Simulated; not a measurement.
Species: Al. Configuration: [Ne] 3s2 3p1. Method: Dirac Kohn-Sham, PW91, spin-unpolarised, spherical densities, point nucleus; open shells fill j = l - 1/2 first; computed with a radial shooting solver on a logarithmic mesh with Libxc functionals.

Radial electron density D(r) = 4 pi r^2 rho(r):

r (bohr)  D(r) (e/bohr)
0.005001         0.3988
0.005684         0.5054
0.006461         0.6391
0.007343         0.8059
0.008345          1.013
0.009485          1.269
0.01078           1.583
0.01225           1.966
0.01393           2.428
0.01583           2.982
0.01799           3.637
0.02044           4.403
0.02324           5.285
0.02641           6.281
0.03002           7.382
0.03411           8.569
0.03877           9.806
0.04407           11.04
0.05008           12.21
0.05692           13.24
0.0647            14.03
0.07353           14.50
0.08357           14.58
0.09498           14.24
0.108             13.49
0.1227            12.43
0.1395            11.20
0.1585            10.01
0.1801            9.079
0.2047            8.593
0.2327            8.662
0.2645            9.272
0.3006            10.27
0.3416            11.39
0.3883            12.30
0.4413            12.70
0.5016            12.41
0.57              11.39
0.6479            9.756
0.7364            7.776
0.8369            5.758
0.9512            3.983
1.081             2.634
1.229             1.769
1.396             1.329
1.587             1.187
1.804             1.194
2.05              1.221
2.33              1.188
2.648             1.070
3.01             0.8820
3.421            0.6639
3.888            0.4562
4.419            0.2871
5.023            0.1668
5.709           0.09051
6.488           0.04633
7.374           0.02231
8.381          0.009766
9.525          0.003610
10.83          0.001097
12.3          0.0002792

D(r) has 3 maxima, at r = 0.0803, 0.448, 2.07 bohr, and minima at 0.215, 1.67 bohr, inside which lie 2.20, 10.39 electrons.

Run time: the calculation behind this took 0.09 s of wall time on one thread (processor not recorded).
